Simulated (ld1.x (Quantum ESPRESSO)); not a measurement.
## Which change was made? (Ac, TM)

actinium, norm-conserving Troullier–Martins (Kleinman–Bylander form), made with ld1.x (Quantum ESPRESSO) 7.5 (PW91, scalar-relativistic). Core [Xe] 4f14 5d10, reference 5f0 6s2 6p6 6d1 7s1 7p0 (charge +1). Waves: 6s (bound): rc 2.80 bohr; 6d (bound): rc 3.80 bohr; 5f (bound, empty): rc 1.85 bohr; 6p (bound): rc 2.55 bohr. Local part: the p channel. Core correction: none.

Occupied shells without a wave of their own: 7s. They enter only through the test configuration that unscreens the potential.

Cutoffs, loose and tight: the cutoffs (Ry, on a coarse ladder) from which the occupation-weighted sum of valence levels, in a spherical-Bessel basis at the reference potential, stays within 10 and 1 mRy of its value at 400 Ry. They do not see the model core or the augmentation charge, which bear on the density cutoff. Test errors are all-electron minus pseudo excitation energies from the reference, over the configurations 5f0 6s2 6p6 6d1 7s2 7p0; 5f0 6s2 6p6 6d1 7s0 7p0; 5f0 6s2 6p6 6d0 7s0 7p0; 5f0 6s1 6p6 6d1 7s2 7p0; 5f0 6s2 6p6 6d2 7s0 7p0; 5f1 6s2 6p6 6d0 7s2 7p0; 5f0 6s2 6p5 6d1 7s2 7p0; variants that change the core or the reference have their own tests. The largest error is taken over the tests solved by every variant that gives reliable tests at all, those not shown here included: 5f0 6s2 6p6 6d0 7s0 7p0; 5f0 6s2 6p6 6d1 7s0 7p0; 5f0 6s2 6p6 6d2 7s0 7p0.

The base gives: outcome: generated, misses its reference levels by 1.22 eV; cutoff, loose: 18 Ry; cutoff, tight: 35 Ry; bound ghosts: none; largest test error (meV): -2111.

After one change the result is: outcome: generated, misses its reference levels by 0.45 eV; cutoff, loose: 35 Ry; cutoff, tight: 45 Ry; bound ghosts: none; largest test error (meV): -794. Which change was it?
A. all radii scaled by about 1.17 (s 3.28, p 3.00, d 4.46, f 2.16 bohr)
B. all radii scaled by about 1.39 (s 3.90, p 3.56, d 5.30, f 2.58 bohr)
C. all radii scaled by about 0.87 (s 2.44, p 2.22, d 3.30, f 1.60 bohr)
D. all radii scaled by about 1.06 (s 2.96, p 2.70, d 4.02, f 1.96 bohr)

C. The others give: all radii scaled by about 1.17 (s 3.28, p 3.00, d 4.46, f 2.16 bohr) → outcome: generated, misses its reference levels by 2.44 eV; cutoff, loose: 15 Ry; cutoff, tight: 18 Ry; bound ghosts: none; largest test error (meV): -4000 | all radii scaled by about 1.06 (s 2.96, p 2.70, d 4.02, f 1.96 bohr) → outcome: generated, misses its reference levels by 1.60 eV; cutoff, loose: 18 Ry; cutoff, tight: 30 Ry; bound ghosts: none; largest test error (meV): -2720 | all radii scaled by about 1.39 (s 3.90, p 3.56, d 5.30, f 2.58 bohr) → outcome: generated, misses its reference levels by 9.28 eV; bound ghosts: not determined; largest test error (meV): +3712.

Cost: 5 timed runs behind this needed 5.3 to 9.1 s of wall time each (median 5.8 s), on one thread (processor not recorded).
